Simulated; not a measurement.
Reactions of `C[SiH2]OC(F)(F)F`.

Program: an electronic-structure code. Geometries: PBE0-D4/def2-TZVP. ΔE: electronic, gas phase. CCSD(T)/CBS is the MP2 limit (def2-TZVPP, def2-QZVPP) plus CCSD(T) − MP2 in def2-TZVPP, frozen cores. This one scheme is used for every species. Functionals use def2-TZVPP. Elements past krypton have def2 core potentials. For Sn, Te outer-core shells are correlated without core-valence functions, which leaves a few kJ/mol of doubt a bond. One conformer a species, not always the lowest.

```json
{"reaction": "`C[SiH2]OC(F)(F)F` + `CCO` → `CCO[SiH2]C` + `OC(F)(F)F`", "CCSD(T)/CBS(def2) (kJ/mol)": "1"}
{"reaction": "`C[SiH2]OC(F)(F)F` + `OC(F)(F)F` → `FC(F)(F)O[SiH2]OC(F)(F)F` + CH₄", "CCSD(T)/CBS(def2) (kJ/mol)": "-94"}
{"reaction": "`C[SiH2]OC(F)(F)F` + `[SiH3][TeH]` → `C[SiH2][Te][SiH3]` + `OC(F)(F)F`", "CCSD(T)/CBS(def2) (kJ/mol)": "?"}
{"reaction": "`C[SiH2]OC(F)(F)F` + `C=[N][SnH3]` → `C=N[SiH2]C` + `FC(F)(F)[O][SnH3]`", "CCSD(T)/CBS(def2) (kJ/mol)": "5"}
{"reaction": "`C[SiH2]OC(F)(F)F` + `[OH][SnH2][F]` → `[F][SnH2][O]C(F)(F)F` + `C[SiH2]O`", "CCSD(T)/CBS(def2) (kJ/mol)": "?"}
{"reaction": "`C[SiH2]OC(F)(F)F` + `O[SiH3]` → `FC(F)(F)O[SiH3]` + `C[SiH2]O`", "CCSD(T)/CBS(def2) (kJ/mol)": "5"}
```

**Question.** Fill in the missing values. (Best estimate.)

**Answer.** The calculation gave: `C[SiH2]OC(F)(F)F` + `[SiH3][TeH]` → `C[SiH2][Te][SiH3]` + `OC(F)(F)F`: +24.2 kJ/mol; `C[SiH2]OC(F)(F)F` + `[OH][SnH2][F]` → `[F][SnH2][O]C(F)(F)F` + `C[SiH2]O`: -9.4 kJ/mol.

Largest T1 diagnostic: 0.014, for `[OH][SnH2][F]`.

Wall times of runs on species here (5 to 15 atoms): PBE0-D4/def2-TZVPP single point (16 runs), 0.25 to 9.5 s each on 2 to 4 threads, plus one NVIDIA H100 GPU for 3 of the runs; PBE0-D4/def2-TZVP vibrational analysis (13 runs), 1.7 s to 2.9 min each on 2 to 4 threads, plus one NVIDIA H100 GPU for one of the runs. They ran on AMD EPYC 7R13 or Arm Neoverse V1 (where recorded). Some hosts and some GPUs were shared with other jobs. The program was a development build.
